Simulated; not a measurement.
The numbers below are computed, except where a source is named.
Species: Mc. Configuration: [Rn] 5f14 6d9.75 7s2 7p3 7d0.25 (fractional occupations, a model configuration). Level of theory: scalar-relativistic Kohn-Sham, LDA (Slater exchange, Perdew-Wang correlation), spin-unpolarised, spherical densities, finite nucleus; Fermi nuclear charge, rms radius 6.1 fm (estimated from 0.836 A^(1/3) + 0.57 fm) (a radial shooting solver on a logarithmic mesh with Libxc functionals).

Radial electron density D(r) = 4 pi r^2 rho(r):

```
   r/bohr * D(r) (the largest magnitude, 243, reaches the edge; | marks zero)
 0.003668 |                                        *
 0.004444 |                                         *
 0.005385 |                                         *
 0.006577 |                                       *
 0.007969 |                                     *
 0.009656 |                                  *
   0.0117 |                                 *
  0.01418 |                                   *
  0.01731 |                                        *
  0.02098 |                                               *
  0.02542 |                                                    *
   0.0308 |                                                      *
  0.03732 |                                                  *
  0.04558 |                                            *
  0.05523 |                                           *
  0.06692 |                                               *
  0.08109 |                                                     *
  0.09825 |                                                    *
     0.12 |                                           *
   0.1454 |                                     *
   0.1762 |                                        *
   0.2135 |                                          *
   0.2587 |                                 *
   0.3134 |                     *
   0.3828 |                 *
   0.4638 |                  *
    0.562 |                *
    0.681 |           *
   0.8251 |       *
    1.008 |     *
    1.221 |   *
     1.48 |  *
    1.793 | *
    2.172 |*
    2.653 |*
    3.215 *
    3.895 *
     4.72 *
    5.719 *
    6.985 *
    8.464 *
    10.26 *
    12.43 *
    15.06 *
    18.24 *
    22.28 *
       27 *
    32.71 *
    39.64 *
```

D(r) has 6 maxima, at r = 0.00478, 0.0296, 0.0871, 0.203, 0.468, 18.7 bohr, and minima at 0.0116, 0.0531, 0.148, 0.386, 9.85 bohr, inside which lie 1.77, 10.48, 30.18, 62.90, 114.77 electrons.

Run time: the calculation behind this needed 0.28 s of wall time on one thread (processor not recorded).
